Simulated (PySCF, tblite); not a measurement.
Isomers of C7H5F2 (doublet state), one GFN2-xTB conformer each. Single-point energies are computed at B3LYP/pcH-1 (PySCF, gas phase, no added dispersion term), electronic only. GFN2-xTB treats the open shell by occupation alone, and not every SCF solution was tested for stability.

```tsv
SMILES	GFN2-xTB relative energy (kcal/mol)
C#C[C@]1(F)C[C]=C1CF	20.9
C#C[C@@]1(F)[CH]C=C1CF	0.0
```

Conformers: `[CH:1]#[C:2][C@:3]1([F:4])[CH2:5][C:6]=[C:7]1[CH2:8][F:9]` (doublet state) with C6–C7–C8–F9 -103°; `[CH:1]#[C:2][C@@:3]1([F:4])[CH:5][CH:6]=[C:7]1[CH2:8][F:9]` (doublet state) with C6–C7–C8–F9 10°.

Question: What does B3LYP/pcH-1 give for the same structures?

Answer: 
```json
{"SMILES": "C#C[C@@]1(F)[CH]C=C1CF", "B3LYP/pcH-1 E (Eh)": "-469.27270", "B3LYP/pcH-1 (kcal/mol)": "0.0", "GFN2-xTB (kcal/mol)": "0.0", "point group": "C1"}
{"SMILES": "C#C[C@]1(F)C[C]=C1CF", "B3LYP/pcH-1 E (Eh)": "-469.23618", "B3LYP/pcH-1 (kcal/mol)": "22.9", "GFN2-xTB (kcal/mol)": "20.9", "point group": "C1"}
```

Both levels put the same isomer lowest. 

Question: What happens when harmonic zero-point energies from GFN2-xTB frequencies are added?

Answer: 
```csv
SMILES,ZPE (kcal/mol),electronic (kcal/mol),with ZPE (kcal/mol)
C#C[C@@]1(F)[CH]C=C1CF,57.5,0.0,0.0
C#C[C@]1(F)C[C]=C1CF,58.2,22.9,23.6
```

The zero-point energies span 0.7 kcal/mol. The order is unchanged.

Wall times with 14 atoms in the input: PySCF (2 runs), 87 s to 2.8 min each. They ran on one thread of Arm Neoverse V1 or Intel Xeon at 2.5 GHz. The hosts were shared, so the times are rough.
